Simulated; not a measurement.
Og, configuration [Rn] 5f14 6d9 7s2 7p6 7d1 (a chosen configuration; the ground configuration is not known).

Method: scalar-relativistic Kohn-Sham, LDA (Slater exchange, VWN5 correlation), spin-polarised, spherical densities, point nucleus; open shells are filled with parallel spins first (spin-orbit coupling, left out, can overturn this in heavy ions); computed with a radial shooting solver on a logarithmic mesh with Libxc functionals.

Energy parts (eV):
part                       energy
total                 -1482036.16
kinetic                2151986.62
electron-nucleus      -4125874.19
Hartree                 511827.90
exchange-correlation    -19976.49

Orbitals (lengths in bohr, moments of r in powers of bohr; <r^-3> diverges for s and p1/2; r(90%) holds 90 % of the orbital's charge):
orbital,occ.,eigenvalue (eV),r(90%),<r^-3>,<r^4>,<r^2>
1s up,1,-225892.8,0.0168,-,4.160e-08,0.0001119
1s down,1,-225892.8,0.0168,-,4.160e-08,0.0001119
2s up,1,-47390.06,0.0584,-,4.855e-06,0.001622
2s down,1,-47390.00,0.0584,-,4.855e-06,0.001622
2p up,3,-33523.64,0.0640,151500,7.060e-06,0.001859
2p down,3,-33523.57,0.0640,151500,7.060e-06,0.001859
3s up,1,-12868.36,0.143,-,0.0001776,0.01077
3s down,1,-12868.32,0.143,-,0.0001776,0.01077
3p up,3,-9210.061,0.164,40880,0.0003038,0.01391
3p down,3,-9210.022,0.164,40880,0.0003038,0.01391
3d up,5,-7345.660,0.157,3265,0.0002507,0.01203
3d down,5,-7345.605,0.157,3265,0.0002507,0.01203
4s up,1,-3796.616,0.295,-,0.003309,0.04816
4s down,1,-3796.553,0.295,-,0.003309,0.04816
4p up,3,-2621.226,0.344,12150,0.006041,0.06475
4p down,3,-2621.167,0.344,12150,0.006041,0.06475
4d up,5,-1914.374,0.363,921.3,0.007389,0.07009
4d down,5,-1914.307,0.363,921.3,0.007389,0.07009
4f up,7,-1287.924,0.353,216.2,0.006485,0.06247
4f down,7,-1287.860,0.353,216.2,0.006485,0.06247
5s up,1,-1060.062,0.567,-,0.04576,0.1820
5s down,1,-1059.941,0.567,-,0.04576,0.1820
5p up,3,-663.5577,0.675,3636,0.09195,0.2565
5p down,3,-663.4394,0.675,3636,0.09193,0.2565
5d up,5,-400.2391,0.768,248.1,0.1520,0.3243
5d down,5,-400.1090,0.768,248.2,0.1519,0.3242
6s up,1,-236.0868,1.11,-,0.6784,0.7018
6s down,1,-235.7261,1.11,-,0.6767,0.7009
5f up,7,-163.8250,0.908,45.73,0.2935,0.4304
5f down,7,-163.6392,0.907,45.77,0.2926,0.4298
6p up,3,-120.8169,1.40,853.1,1.722,1.107
6p down,3,-120.2299,1.40,855.3,1.720,1.106
6d up,5,-44.0552,1.85,43.00,5.147,1.849
6d down,4,-43.4230,1.85,42.94,5.189,1.854
7s up,1,-35.1937,2.44,-,15.79,3.321
7s down,1,-34.7605,2.45,-,15.95,3.338
7p up,3,-11.5454,3.65,115.0,77.52,7.092
7p down,3,-11.3003,3.64,114.3,77.05,7.085
7d up,1,-0.7667,10.9,0.9561,6015,54.46
7d down,0,-0.4888,12.5,0.8505,10140,68.35

The highest occupied level is 7d up at -0.767 eV. The density falls to 0.001 e/bohr^3 at r = 4.85 bohr. Spin moment in Bohr magnetons: 2. Summed over all electrons, <r^2> = 141.8 bohr^2, which gives a Langevin (diamagnetic) susceptibility term of -112 x 10^-6 cm^3/mol.

Timing: the calculation behind this took 0.49 s of wall time on one thread (processor not recorded).
